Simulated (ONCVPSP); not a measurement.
**Building the ONCV potential for Yb (PW91, scalar-relativistic).**

Input for ONCVPSP 4.0.1:

```
# ATOM AND REFERENCE CONFIGURATION
# atsym  z   nc   nv     iexc    psfile
  Yb 70.00   10    4  -109134      upf
#
#   n    l    f
    1    0    2.00
    2    0    2.00
    2    1    6.00
    3    0    2.00
    3    1    6.00
    3    2   10.00
    4    0    2.00
    4    1    6.00
    4    2   10.00
    5    0    2.00
    4    3   14.00
    5    1    6.00
    5    2    0.50
    6    0    1.50
#
# PSEUDOPOTENTIAL AND OPTIMIZATION
# lmax
    3
#
#   l,   rc,      ep,       ncon, nbas, qcut
    0    3.30    0.00    5    9    1.60
    1    2.25    0.00    4    7    6.10
    2    2.50    0.00    4    8    4.50
    3    1.10    0.00    4    9   15.50
#
# LOCAL POTENTIAL
# lloc, lpopt,  rc(5),   dvloc0
    4    4    0.95    4.00
#
# VANDERBILT-KLEINMAN-BYLANDER PROJECTORs
# l, nproj, debl
    0    1    0.80
    1    2    3.10
    2    2    3.70
    3    1    1.60
#
# MODEL CORE CHARGE
# icmod, fcfact, rcfact
    3    4.75    1.00
#
# LOG DERIVATIVE ANALYSIS
# epsh1, epsh2, depsh
   -3.00    5.00    0.02
#
# OUTPUT GRID
# rlmax, drl
    6.00    0.01
#
# TEST CONFIGURATIONS
# ncnf
    4
# nvcnf
#   n    l    f
    4
    4    3   14.00
    5    1    6.00
    5    2    0.00
    6    0    2.00
#
    4
    4    3   14.00
    5    1    6.00
    5    2    0.00
    6    0    1.00
#
    4
    4    3   14.00
    5    1    6.00
    5    2    0.00
    6    0    0.00
#
    5
    4    3   14.00
    5    1    6.00
    5    2    0.00
    6    0    0.00
    6    1    2.00
#
```

Command:

```bash
oncvpsp.x < Yb.dat > Yb.out
```

Output (shortened: citation, most of the input echo, consistency checks and plot data are left out):

```
ONCVPSP  (Optimized Norm-Conservinng Vanderbilt PSeudopotential)
scalar-relativistic version 4.0.1

. Perdew, J. A. Chevary, S. H. Vosko, K. A. Jackson, M. R. Pederson, D. J. Singh, and C. Fiolhais,  Phys. Rev. B 46, 6671 (1992)
LXC   Correlation
LXC     Perdew & Wang 91 (GGA)
LXC     [1] J. P. Perdew. In P. Ziesche and H. Eschrig, editors, Proceedings of the 75. WE-Heraeus-Seminar and 21st Annual International Symposium on Electronic Structure of Solids, 11. Berlin, 1991. Akademie Verlag.
LXC     [2] J. P. Perdew, J. A. Chevary, S. H. Vosko, K. A. Jackson, M. R. Pederson, D. J. Singh, and C. Fiolhais,  Phys. Rev. B 46, 6671 (1992)

sratom123: lschfb convergence ERROR n,l,iter=   4   3   2
```

The run stopped because the all-electron bound-state solver failed for one shell.

The run took about 0.03 s on one core of a shared server CPU.
